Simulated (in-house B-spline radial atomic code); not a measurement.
Fr⁴⁺. Computed with a B-spline radial atomic code. Model: all-electron spherical atom, spin shells full or empty, radial basis limit, no spin-orbit coupling, Breit or QED, empty-state partial waves extrapolated as (l+1/2)^-4, RPA, G0W0 and static COHSEX of the highest shell as one setting changes (uncorrelated shells keep exact exchange).

Without the two-electron picture change, core correlation of heavy ions comes too large.

Given: element Fr; charge 4; filled core Xe; hamiltonian one-electron scalar X2C; mean-field start PBE0; highest l of empty states 9; nuclear rms radius 5.6951 fm; highest mean-field shell 6p up.

Shell: 4f 7 7, 5d 5 5, 6s 1 1, 6p 3 0 (electrons up and down).

| natural log step of frequency grid | RPA correlation energy (hartree) | G0W0 level (eV) | G0W0 minus most complete (meV) | RPA minus most complete (millihartree) | linearised minus solved G0W0 (meV) |
| --- | --- | --- | --- | --- | --- |
| 0.25 | -7.433 | -54.573 | 0 | 0 | -7.3 |
| 0.4 | -7.433 | -54.573 | 0 | 0 | -7.3 |
| 0.6 | ? | ? | ? | ? | ? |
| 0.9 | -7.433 | -54.573 | -0.1 | 0 | -7.3 |
| 1.3 | -7.4333 | -54.572 | 0.6 | -0.2 | -7.2 |
| 1.8 | ? | ? | ? | ? | ? |
| 2.5 | -7.4427 | -54.527 | 45.3 | -9.7 | -5.6 |
| 3.5 | -7.4332 | -54.551 | 21.9 | -0.2 | -4.3 |

Task: What follows for natural log step of frequency grid = 0.6?

Result: RPA correlation energy -7.433 hartree; G0W0 level -54.573 eV; G0W0 minus most complete 0 meV; RPA minus most complete 0 millihartree; linearised minus solved G0W0 -7.3 meV.

Task: What follows for natural log step of frequency grid = 1.8?

Result: RPA correlation energy -7.4215 hartree; G0W0 level -54.563 eV; G0W0 minus most complete 9.5 meV; RPA minus most complete 11.5 millihartree; linearised minus solved G0W0 -6.6 meV.

Time and hardware: 8 timed runs behind this took 3.2 to 14 s of wall time each (median 5 s), on one thread of Arm Neoverse V1. The hosts were shared with other jobs.
